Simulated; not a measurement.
Coulomb parameter of the 4d shell of the rhodium ion Rh+ in the model configuration [Kr] 4d7 5s1, as a second difference U = [E(n + 0.5) + E(n - 0.5) - 2 E(n)] / (0.5)^2 with all orbitals relaxed. "Bare": the charge of the atom changes with n. "Screened": the 5s shell takes up the change at fixed total charge, which measures U(4d,4d) + U(5s,5s) - 2 U(4d,5s). Calculated with a radial shooting solver on a logarithmic mesh with Libxc functionals: scalar-relativistic Kohn-Sham, r2SCAN, spin-unpolarised, spherical densities, finite nucleus; meta-GGA in the generalised Kohn-Sham scheme; Fermi nuclear charge, rms radius 4.4945 fm. Estimate both.

Answer. U(bare) = 11.847 eV, U(screened by 5s) = 1.592 eV, against the Slater integral F0(4d,4d) = 16.829 eV with frozen orbitals.

Run times: 5 timed runs behind this needed 0.13 to 0.14 s of wall time each (median 0.14 s), on one thread (processor not recorded).
